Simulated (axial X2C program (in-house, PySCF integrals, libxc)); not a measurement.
**FeAt: from the spin-free to the two-component result**

Calculated with an axial X2C code built on PySCF integrals. Spin-free means the one-electron spin-free X2C Hamiltonian; two-component (2c) means X2C with spin–orbit coupling and atomic mean-field two-electron Coulomb and Gaunt terms, so the difference of the two also holds small scalar two-electron terms. Basis: At dyall-cv3z [12s14p10d5f1g], Fe dyall-cv3z [9s10p6d3f2g] (cores contracted in-house); Gaussian nuclei, density fitting, unrestricted open shells. Masses: At 209.987 u, Fe 55.935 u.

Spin-free state: M_S = 5/2, Λ = 0 (beyond evenly filled blocks: σα, π+α, π-α, δ+α, δ-α); fragments At + Fe.

| level | Re (Å) | ωe (cm⁻¹) | De (eV) | μ (D) |
| --- | --- | --- | --- | --- |
| PBE0 | 2.613 | 209.8 | 2.151 | 2.15 |
| HF | 2.713 | 198.7 | 1.635 | 3.49 |
| MP2 | 2.627 | 214.0 | 1.980 | n/a |
| CCSD | 2.634 | 210.2 | 1.747 | n/a |
| CCSD(T) | 2.628 | 211.2 | 1.751 | n/a |
| BLYP | 2.633 | 196.0 | 2.003 | 1.09 |

Correlated methods: 15 electrons correlated (number of frozen shells: At 5 s, 4 p, 3 d, 1 f; Fe 3 s, 2 p), 285 virtual spin orbitals or spinors in MP2, 90 natural virtuals in coupled cluster.

Dipoles are positive if Fe is the positive end.

Two-component determinant lowest at the distance of the search:

Ω = 9/2 (⟨Sz⟩ = 2.49, ⟨Lz⟩ = 2.01 at HF); fragments At + Fe.

```json
{"level": "PBE0", "Re (Å)": "2.644", "ωe (cm⁻¹)": "205.4", "μ (D)": "1.87"}
{"level": "HF", "Re (Å)": "2.742", "ωe (cm⁻¹)": "198.6", "μ (D)": "3.18"}
{"level": "MP2", "Re (Å)": "2.672", "ωe (cm⁻¹)": "208.8", "μ (D)": "n/a"}
{"level": "CCSD", "Re (Å)": "2.677", "ωe (cm⁻¹)": "206.6", "μ (D)": "n/a"}
{"level": "CCSD(T)", "Re (Å)": "2.673", "ωe (cm⁻¹)": "207.0", "μ (D)": "n/a"}
{"level": "BLYP", "Re (Å)": "2.651", "ωe (cm⁻¹)": "185.7", "μ (D)": "1.37"}
```

From the two tables, how do the constants change at the CCSD(T) level (2c against spin-free)?

At the CCSD(T) level Re increases by 0.045 Å and ωe falls by 4.2 cm⁻¹. The two determinants differ in configuration, so these shifts compare two states and are not the spin–orbit effect on one state.

The state is one determinant whose occupation by symmetry is held fixed; it was picked as the lowest of a PBE0 search that is not exhaustive. De is counted from the lowest determinant-based energies of the atoms at the same level, without counterpoise correction. De is not given where an atomic determinant may have missed its ground term or J level, or where the truncated virtual space spoils (T). Density functionals use the spin component along the axis (collinear). CCSD and (T) use frozen natural virtuals with an MP2 correction for the truncation; (T) itself is uncorrected, so its De runs slightly low. Other states lie close and PBE0, whose exact exchange favours high spin, may order them wrongly; the determinant shown need not be the ground state. The nearest other spin-free determinant of the search, M_S = 5/2, Λ = 1, lies 0.04 eV up at the distance of the search. Without a current term, density functionals place determinants with orbital angular momentum somewhat too high. With several unpaired electrons one determinant need not be a pure state. A state of lower Ω lies just above, and one determinant can place such states too high, so the state shown need not be the lowest. The search has Ω = 7/2 only 0.00 eV up. At some level and bond length an empty orbital lies below a filled one. With the outer-core shells frozen, correlated bond lengths of heavy atoms tend to come out a few hundredths of an ångström too long.

Timing: 10 timed runs behind this (inputs of 2 atoms) took 3 to 52 s of wall time each (median 8.1 s), on one thread of AMD EPYC 9B45 (Zen 5). The hosts were shared with other jobs, which can slow a run.
